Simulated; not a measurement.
Coupled-cluster diagnostics for nido-2,3-C2B4H8 (F for H, site b on B) (C2H7B4F).

Geometry of the singlet (B3LYP-D4/def2-SVP):

Cartesian coordinates in Å:
```
B -0.6609 -0.5402 -1.1290
B 0.5120 0.0793 1.3171
B 0.5848 -1.1571 0.0127
B 0.6086 0.5236 -0.4244
C -1.1230 0.7535 -0.4615
C -0.5234 1.0703 0.7890
F 1.4749 -2.1445 -0.1641
H -1.6276 1.5446 -1.0239
H -0.8075 -0.8978 -2.2608
H 1.3233 0.2278 2.1832
H 1.4444 1.1631 -0.9872
H -0.5804 2.0978 1.1601
H -0.7008 -1.5653 -0.3153
H 0.0757 -1.1551 1.3041
```

Correlated methods freeze 7 core orbitals. Another isomer (singlet) lies 0.05 eV lower at PBE0-D4/def2-TZVP; other spin states weren't run for this one.

(1) Estimate the CCSD(T) correlation energy, the shares of MP2 and (T), T1 and the reference's ⟨S²⟩ for: charge 0, singlet, own geometry in def2-SVP; and the rough time on 4 threads of Arm Neoverse V1 on a shared host.

Results:

(1) 
```tsv
state	basis	correlation (eV)	MP2 share (%)	(T) share (%)	T1	⟨S²⟩ (pure)	wall time
charge 0, singlet, own geometry	def2-SVP	-25.132	91.3	3.7	0.011	0.00 (0.00)	18 s
```
Customary marks for T1 are 0.02 (closed shells), 0.045 (open shells) and about 0.05 (3d metals). T1 stays under 0.02 throughout.
